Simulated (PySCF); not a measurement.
Species: C4H11BN2.
SMILES: `NBNC1CCC1`

Torsions of this conformer, `[NH2:1][BH:2][NH:3][CH:4]1[CH2:5][CH2:6][CH2:7]1`: N1–B2–N3–C4 180°, B2–N3–C4–C5 128°, H–N1–B2–N3 0°, H–N1–B2–N3 180°.

The closed-shell ground state was solved at several levels (PySCF, density fitting, gas phase, non-relativistic). One conformer (not necessarily the lowest) at the GFN2-xTB geometry, without solvent, vibrations or thermal averaging.

```
              level  basis functions  total energy (Eh)  HOMO (eV)  LUMO (eV)  gap (eV)  dipole (D)
      PBE0/pcSseg-1              174          -293.0642      -6.30       1.49      7.79        1.36
CAM-B3LYP/def2-SVPD              228          -293.1034      -7.75       1.11      8.86        1.25
```

Question: Estimate the row for PBE0/def2-SVPD, a basis of 228 functions; the other rows only guide the guess.

Answer: Total energy -292.9130 Eh, HOMO -6.38 eV, LUMO 0.58 eV, gap 6.96 eV, dipole 1.29 D.

Question: Over all these levels, which gives the widest orbital gap and which the narrowest?

Answer: CAM-B3LYP/def2-SVPD (range-separated hybrid) has the widest, 8.86 eV, and PBE0/def2-SVPD (global hybrid, 25 % exact exchange) the narrowest, 6.96 eV. The two share the basis. From the narrowest to the widest the HOMO moves by -1.37 eV and the LUMO by +0.53 eV.

Question: How far do the dipole and the HOMO energy spread over the levels?

Answer: The dipole runs from 1.25 to 1.36 D (mean 1.30 D) and the HOMO from -7.75 to -6.30 eV.

Wall time of the runs with 18 atoms in the input: PBE0/pcSseg-1 NMR shielding, 21 s on one thread of Intel Xeon Platinum 8488C; TDDFT PBE0/def2-SVPD, 29 s on one thread of Intel Xeon Platinum 8488C; TDDFT CAM-B3LYP/def2-SVPD, 84 s on one thread (processor not recorded). The times give a sense of scale, and aren't a controlled comparison. Some hosts were shared, so the times are rough.
